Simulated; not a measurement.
Results of a calculation; reference values are marked as such.
Species: the boron ion B2+. Configuration: 1s1 2s2 (not the ground configuration). Code: a radial shooting solver on a logarithmic mesh with Libxc functionals. Model: non-relativistic Kohn-Sham, OLYP, spin-unpolarised, spherical densities, point nucleus; without spin polarisation the odd electron is poorly described.

Normalised radial functions P(r) = r R(r), r in bohr:

```
   r/bohr * 1s, o 2s, + 2p (the largest magnitude, 1.62, reaches the edge; | marks zero, & curves that meet)
  0.01107                             +o  *
  0.01353                             +o   *
  0.01652                             + o   *
  0.02002                             + o    *
  0.02445                             + o     *
  0.02963                             +  o     *
  0.03618                             +  o       *
   0.0442                             +   o        *
  0.05355                             +   o          *
  0.06541                             +    o           *
  0.07925                             |+   o              *
   0.0968                             |+    o               *
   0.1182                             |+    o                 *
   0.1433                             | +    o                  *
    0.175                             | +    o                   *
    0.212                             |  +  o                    *
    0.259                             |   +o                    *
   0.3163                             |   o +                 *
   0.3832                             |o     +             *
   0.4681                           o |        +       *
   0.5672                        o    |          + *
   0.6927                    o        |       *   +
   0.8461                 o           |    *       +
    1.025               o             |  *          +
    1.252              o              |*            +
    1.517                o            *           +
    1.853                  o          *         +
    2.263                     o       *      +
    2.743                        o    *   +
     3.35                           o * +
    4.059                            o*+
    4.957                             &
```

1s: eigenvalue -254.56 eV, 0 radial nodes, <r> = 0.307 bohr, 90 % of the charge inside 0.548 bohr. 2s: eigenvalue -37.863 eV, 1 radial node at r = 0.421 bohr, <r> = 1.45 bohr, 90 % of the charge inside 2.24 bohr. 2p (empty): eigenvalue -32.053 eV, 0 radial nodes, <r> = 1.34 bohr, 90 % of the charge inside 2.19 bohr.

The run behind this took 0.03 s of wall time on one thread (processor not recorded).
